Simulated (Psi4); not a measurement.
Psi4 was given this input:
```
memory 2 GB

molecule {
0 3
  C     0.00000000    0.00000000    0.00000000
}

set basis def2-svpd
set reference uks

energy('r2scan')
print_variables()
```

### Question
What does this run give for the total energy, dipole moment, number of basis functions?

### Answer

```
Item                            Result
-------------------------  -----------
total energy               -37.7883 Eh
dipole moment                   0.00 D
number of basis functions           20
```

These values belong to the state on which the SCF converged, which isn't shown to be the lowest.
